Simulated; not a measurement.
**Question.** Name a neutral molecule of C, F, Ge, O and H with HOMO–LUMO gap (PBE0/def2-TZVPP) between 6.25 and 6.55 eV and LUMO energy (B3LYP/def2-TZVPP) between -2.00 and -1.70 eV (PBE0-D4/def2-TZVP geometry).

**Answer.** `[OH][Ge]1([F])[CH2][O]1` (6.35 eV, -1.70 eV). Other molecules can fit too; these were computed, each in one conformer that needn't be the lowest.

B3LYP here is the variant with VWN-RPA as its local correlation; programs differ in this.

Wall times of runs on this molecule (8 atoms): PBE0-D4/def2-TZVPP single point, 4.6 s; PBE0-D4/def2-TZVP vibrational analysis, 3.7 min. They ran on 4 threads (processor not recorded). The program was a development build.
